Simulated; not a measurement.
```yaml
crystal:
  periodic: [false, false, false]
  atoms:
    - {symbol: Ag, position_ang: [10.359045, 0.359140, -2.421154]}
    - {symbol: S, position_ang: [9.802270, -0.373393, -0.261231]}
    - {symbol: C, position_ang: [8.024875, -0.281141, -0.284270]}
    - {symbol: C, position_ang: [7.252969, -1.431934, -0.570524]}
    - {symbol: C, position_ang: [5.859824, -1.391281, -0.507104]}
    - {symbol: C, position_ang: [5.183399, -0.191980, -0.153845]}
    - {symbol: C, position_ang: [3.765682, -0.145389, -0.094656]}
    - {symbol: C, position_ang: [2.533098, -0.104991, -0.042270]}
    - {symbol: C, position_ang: [1.116303, -0.059084, 0.020116]}
    - {symbol: C, position_ang: [0.440043, 1.139976, 0.375430]}
    - {symbol: C, position_ang: [-0.950343, 1.185288, 0.435028]}
    - {symbol: C, position_ang: [-1.730926, 0.033836, 0.142671]}
    - {symbol: C, position_ang: [-3.148907, 0.081062, 0.200127]}
    - {symbol: C, position_ang: [-4.380896, 0.122867, 0.246639]}
    - {symbol: C, position_ang: [-5.802229, 0.173804, 0.289243]}
    - {symbol: C, position_ang: [-6.577268, -0.979639, -0.003237]}
    - {symbol: C, position_ang: [-7.974426, -0.922799, 0.037062]}
    - {symbol: C, position_ang: [-8.628175, 0.276802, 0.367730]}
    - {symbol: C, position_ang: [-7.872413, 1.424605, 0.659972]}
    - {symbol: C, position_ang: [-6.474415, 1.379507, 0.622912]}
    - {symbol: C, position_ang: [-1.054900, -1.165489, -0.211189]}
    - {symbol: C, position_ang: [0.335480, -1.211015, -0.270974]}
    - {symbol: C, position_ang: [5.963256, 0.959681, 0.140456]}
    - {symbol: C, position_ang: [7.355761, 0.912351, 0.078393]}
    - {symbol: H, position_ang: [7.769564, -2.364286, -0.842939]}
    - {symbol: H, position_ang: [5.268244, -2.290985, -0.731354]}
    - {symbol: H, position_ang: [1.032238, 2.037885, 0.603932]}
    - {symbol: H, position_ang: [-1.461200, 2.119360, 0.710110]}
    - {symbol: H, position_ang: [-6.061779, -1.916331, -0.261609]}
    - {symbol: H, position_ang: [-8.562111, -1.824838, -0.192289]}
    - {symbol: D, position_ang: [-9.727767, 0.316468, 0.397670]}
    - {symbol: H, position_ang: [-8.378555, 2.367158, 0.919967]}
    - {symbol: H, position_ang: [-5.879610, 2.275916, 0.850963]}
    - {symbol: H, position_ang: [-1.647120, -2.063339, -0.439844]}
    - {symbol: H, position_ang: [0.846156, -2.145097, -0.546349]}
    - {symbol: H, position_ang: [5.451530, 1.891985, 0.422032]}
    - {symbol: H, position_ang: [7.953270, 1.805298, 0.314394]}
basis:
  gaussian: {orbitals: def2-TZVPP, fitting: {mean_field: def2-universal-jkfit}}
total_charge: -1
magnetization: {spin_polarized: true, initial_magnetization: 1}
hamiltonian: {xc: {name: wB97M-V}}
```

```sh
$ dft run in.yaml --threads 2 --pin off --events-out ev --progress --plain --max-ram 32768MiB --backend cuda --devices 0, --max-vram 18GiB
```

Shortened log:

```
Error: YAML parse error: error: line 34 column 16: `D` is not an element symbol (H … Og, case-exact)
32 |     - {symbol: H, position_ang: [-6.061779, -1.916331, -0.261609]}
33 |     - {symbol: H, position_ang: [-8.562111, -1.824838, -0.192289]}
34 |     - {symbol: D, position_ang: [-9.727767, 0.316468, 0.397670]}
35 |     - {symbol: H, position_ang: [-8.378555, 2.367158, 0.919967]}
36 |     - {symbol: H, position_ang: [-5.879610, 2.275916, 0.850963]}
```

(1) What is wrong with this run?

Results:

(1) An element symbol is wrong. The input was rejected before any iteration.

Cost: the run behind this (37 atoms in its input) lasted 0.05 s of wall time on one NVIDIA H100 GPU, with 2 threads of AMD EPYC 7R13. The host and GPU were shared with other jobs. The program was a development build.
